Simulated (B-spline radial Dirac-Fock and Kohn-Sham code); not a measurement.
## X-ray emission lines of Db⁷⁰⁺

System: the Db⁷⁰⁺ ion, [Ar] 3d10 4s2 4p5 (predicted ground configuration).

The run's input, task.json:

```json
{"items": [{
  "Z": 105,
  "q": 70,
  "cfg": [[1, 0, 2], [2, 0, 2], [2, 1, 6], [3, 0, 2], [3, 1, 6], [3, 2, 10], [4, 0, 2], [4, 1, 5]],
  "A": 268,
  "rrms": 5.9599,
  "do": ["binding"]
}]}
```

Launch: `python xray_run.py task.json out`

Level of theory: Dirac-Fock energy differences between relaxed states, corrected for Breit and QED terms; an atomic code on a B-spline grid. A line energy is the difference of two single-hole energies; the list is a selection of electric-dipole transitions between resolved j subshells. Correlation and solid-state effects are left out.

```tsv
line	energy (keV)	wavelength (Å)
K-M2	152.975	0.081049
K-L2	129.889	0.095454
L2-N1	29.317	0.42291
L2-M4	25.608	0.48417
L1-M2	24.090	0.51467
L2-M1	22.639	0.54766
```

Values without a named source are computed, but for edge energies of neutral atoms, which are taken from tables.
